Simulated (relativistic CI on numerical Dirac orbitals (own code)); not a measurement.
**Hyperfine structure of Pa51+, mass number 231**

Computed by Dirac-Coulomb-Breit CI, separate exchange-only KLI orbitals for each configuration, model QED (radiative potential, 1s self-energy scaled to tabulated hydrogen-like ionisation energies), unscaled Slater integrals (own radial code, finite nucleus).

CI space (outside the closed core [Ar] 3d10): 4s2 4p6 4d4, 4s2 4p6 4d3 4f, 4s2 4p5 4d5, 4s 4p6 4d5, 4s 4p6 4d4 4f, 4s2 4p6 4d3 5s, 4s2 4p6 4d3 5d, 4s2 4p6 4d3 5g, 4p6 4d6, 4p5 4d7, 4s2 4p6 4d2 5s2, 4s2 4p6 4d 4f 5s2, 4s 4p6 4d2 4f 5s2, 4s2 4p6 4d 5s2 5d. Double excitations out of closed p, d and f shells are left out; levels of such configurations are missing from the list, as are those of other unlisted configurations, and high levels can miss mixing partners.

Nuclear spin I = 3/2, μ = 1.99 μN, Q = -1.72 b (tables of Stone and Pyykkö). The electronic factors are computed for point nuclear moments, without core polarisation or the Bohr-Weisskopf and QED corrections.

```csv
Level,E (eV),A (MHz),B (MHz)
4s2 4p6 4d4 5D_1,49.690,-7162,-18700
4s2 4p6 4d4 5D_2,104.202,10130,-35800
4s2 4p6 4d4 3H_5,109.480,46850,-54300
4s2 4p6 4d4 1I_6,111.474,50110,-69500
4s2 4p6 4d4 3G_4,114.345,53710,12900
```

Levels with J = 0, under 50 % of one LS term, or S terms without an open s electron are left out. Small factors come from cancelling terms and can be off by tens of per cent or more.

At this charge energies of transitions that change n are usually good to better than 1 %, and those within a shell (Δn = 0) to a few per cent.

(1) Give the hyperfine levels of 4s2 4p6 4d4 3H_5 relative to its centre of gravity.

Results:

(1) With K = F(F + 1) − I(I + 1) − J(J + 1), E = AK/2 + B[¾K(K + 1) − I(I + 1)J(J + 1)]/[2I(2I − 1)J(2J − 1)]: F = 7/2: -445100, F = 9/2: -199100, F = 11/2: 68550, F = 13/2: 337800 MHz.

LS names give the leading component of a level, which can be under half, so a name can repeat, a term be missing and a line seem to break the LS rules.

Time and hardware: the calculation behind this took 1.3 s of wall time on one thread of Arm Neoverse V2. The host was shared with other jobs.
